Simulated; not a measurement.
CH8O2Si2 can be A, `C[SiH](O)O[SiH3]`, or B, `C[SiH](O)[SiH2]O`.

Computed with an electronic-structure code on PBE0-D4/def2-TZVP structures; ΔE is electronic, products minus reactants. CBS: MP2 limit from def2 TZ/QZ plus the TZ coupled-cluster correction, frozen cores. DFT in def2-TZVPP. B3LYP here is the variant with VWN-RPA as its local correlation; programs differ in this. Each species was taken in one conformer, which may not be the lowest.

Q: Which is lower in electronic energy at CCSD(T)/CBS, and by how much? (An estimate is asked.)

A: the program gave: A, by 149.6 kJ/mol.

Q: Give E(B) − E(A) in kJ/mol with CCSD/def2-TZVPP, MP2/def2-TZVPP, B3LYP-D4, CCSD(T)/def2-TZVPP, B2PLYP, r2SCAN-D4, ωB97M-V. (Estimate.)

A: the program gave: CCSD/def2-TZVPP 154.5, MP2/def2-TZVPP 156.8, B3LYP-D4 147.5, CCSD(T)/def2-TZVPP 150.8, B2PLYP 152.7, r2SCAN-D4 143.5, ωB97M-V 151.0. None reverses the order clearly.

Largest T1 diagnostic: 0.012.

In def2-TZVPP, CCSD(T) changes the Hartree–Fock value by −26.2 kJ/mol (the triples alone add −3.7 kJ/mol) and MP2 changes it by −20.2 kJ/mol. From PBE to PBE0 (25 % exact exchange), in def2-TZVPP and without D4, E(B) − E(A) moves by +10.7 kJ/mol.

Wall times of runs on species here: CCSD(T)/def2-TZVPP single point (2 runs), 6.5 s to 4.4 min each. They ran on 2 to 4 threads of AMD EPYC 7R13 or Arm Neoverse V2, plus one NVIDIA H100 GPU for one of the runs. Shared hosts and GPUs; development build.
